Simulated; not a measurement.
All-electron atom: the lawrencium ion Lr14+ in [Xe] 4f14 5d10 5f(5/2: 6, 7/2: 2) 6s1 6p(1/2: 2, 3/2: 0) (not the ground configuration). Method: Dirac Kohn-Sham, PBE, spin-unpolarised, spherical densities, finite nucleus; Fermi nuclear charge, rms radius 5.95 fm (estimated from 0.836 A^(1/3) + 0.57 fm); computed with a radial shooting solver on a logarithmic mesh with Libxc functionals. Some entries of the table are withheld. Estimate them.

| orbital | occ. | eigenvalue (hartree) | <1/r> (bohr^-1) | <r^2> (bohr^2) |
|---|---|---|---|---|
| 1s1/2 | 2 | -5641.855 | 152.6 | 0.0001871 |
| 2s1/2 | 2 | -1110.188 | 39.72 | 0.002700 |
| 2p1/2 | 2 | -1077.203 | (1) | (2) |
| 2p3/2 | 4 | -826.2055 | (3) | (4) |
| 3s1/2 | 2 | -297.2957 | 14.21 | 0.01760 |
| 3p1/2 | 2 | -281.6978 | 14.16 | 0.01557 |
| 3p3/2 | 4 | -222.1814 | 10.48 | 0.02156 |
| 3d3/2 | 4 | -197.6911 | 10.38 | 0.01594 |
| 3d5/2 | 6 | -186.5367 | 9.735 | 0.01750 |
| 4s1/2 | 2 | -87.68672 | 6.095 | 0.07976 |
| 4p1/2 | 2 | -80.31391 | 5.996 | (5) |
| 4p3/2 | 4 | -63.92017 | 4.737 | (6) |
| 4d3/2 | 4 | (7) | 4.566 | 0.09980 |
| 4d5/2 | 6 | (8) | 4.339 | 0.1073 |
| 4f5/2 | 6 | -34.20881 | 4.110 | (9) |
| 4f7/2 | 8 | -33.39919 | 4.025 | (10) |
| 5s1/2 | 2 | -27.89583 | 2.798 | 0.3179 |
| 5p1/2 | 2 | -24.76491 | 2.692 | 0.3349 |
| 5p3/2 | 4 | -20.32094 | 2.215 | 0.4366 |
| 5d3/2 | 4 | (11) | 2.019 | 0.5039 |
| 5d5/2 | 6 | (12) | 1.932 | 0.5396 |
| 6s1/2 | 1 | -11.14712 | 1.329 | 1.211 |
| 6p1/2 | 2 | -9.97714 | 1.251 | 1.346 |
| 5f5/2 | 6 | -9.61238 | 1.594 | 0.7476 |
| 5f7/2 | 2 | -9.47431 | 1.565 | 0.7707 |
| 6p3/2 | 0 | -8.79973 | 1.077 | 1.693 |

Answer. 
(1) 2p1/2 <1/r> (bohr^-1): 39.87
(2) 2p1/2 <r^2> (bohr^2): 0.001800
(3) 2p3/2 <1/r> (bohr^-1): 26.01
(4) 2p3/2 <r^2> (bohr^2): 0.002953
(5) 4p1/2 <r^2> (bohr^2): 0.07826
(6) 4p3/2 <r^2> (bohr^2): 0.1033
(7) 4d3/2 eigenvalue (hartree): -52.32836
(8) 4d5/2 eigenvalue (hartree): -49.46926
(9) 4f5/2 <r^2> (bohr^2): 0.09527
(10) 4f7/2 <r^2> (bohr^2): 0.09864
(11) 5d3/2 eigenvalue (hartree): -15.68916
(12) 5d5/2 eigenvalue (hartree): -15.01078

The run behind this took 0.19 s of wall time on one thread (processor not recorded).
